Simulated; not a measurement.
The fluorine ion F2+, configuration [He] 2s2 2p3.

All-electron calculation, non-relativistic Kohn-Sham, r2SCAN, spin-polarised, spherical densities, point nucleus; open shells are filled with parallel spins first; meta-GGA in the generalised Kohn-Sham scheme. Program: a radial shooting solver on a logarithmic mesh with Libxc functionals.

Energy parts (hartree):
| part | energy |
|---|---|
| total | -97.79862 |
| kinetic | 97.62831 |
| electron-nucleus | -223.81807 |
| Hartree | 37.78007 |
| exchange-correlation | -9.38893 |

Orbitals (lengths in bohr, moments of r in powers of bohr; r(90%) holds 90 % of the orbital's charge):
[
 {"orbital": "1s up", "occ.": "1", "eigenvalue (hartree)": "-26.32681", "r(90%)": "0.316", "<r^2>": "0.04217", "<1/r>": "8.605"},
 {"orbital": "1s down", "occ.": "1", "eigenvalue (hartree)": "-26.18925", "r(90%)": "0.314", "<r^2>": "0.04154", "<1/r>": "8.642"},
 {"orbital": "2s up", "occ.": "1", "eigenvalue (hartree)": "-2.67516", "r(90%)": "1.42", "<r^2>": "0.9755", "<1/r>": "1.609"},
 {"orbital": "2s down", "occ.": "1", "eigenvalue (hartree)": "-2.32828", "r(90%)": "1.49", "<r^2>": "1.065", "<1/r>": "1.529"},
 {"orbital": "2p up", "occ.": "3", "eigenvalue (hartree)": "-1.94091", "r(90%)": "1.46", "<r^2>": "0.9590", "<1/r>": "1.494"},
 {"orbital": "2p down", "occ.": "0", "eigenvalue (hartree)": "-1.57482", "r(90%)": "1.58", "<r^2>": "1.116", "<1/r>": "1.409"}
]

The highest occupied level is 2p up at -52.815 eV. The spin density at the nucleus is 0.069 e/bohr^3 (1s -1.641, 2s 1.710), a Fermi contact field of 3.6 T. Spin moment in Bohr magnetons: 3. Virial ratio -V/T = 2.00174. The electron density at the nucleus is 453.4 e/bohr^3. Summed over all electrons, <r^2> = 5.001 bohr^2, which gives a Langevin (diamagnetic) susceptibility term of -3.96 x 10^-6 cm^3/mol. For comparison, the ionisation energy in NIST's Atomic Spectra Database is 62.708 eV (semi-empirical). In exact Kohn-Sham theory the highest level is minus the ionisation energy, but local and semilocal functionals leave it too shallow, through self-interaction and a potential that decays too fast; potentials with the right tail come closer. The density falls to 0.001 e/bohr^3 at r = 2.43 bohr.

Time and hardware: the calculation behind this took 0.1 s of wall time on one thread (processor not recorded).
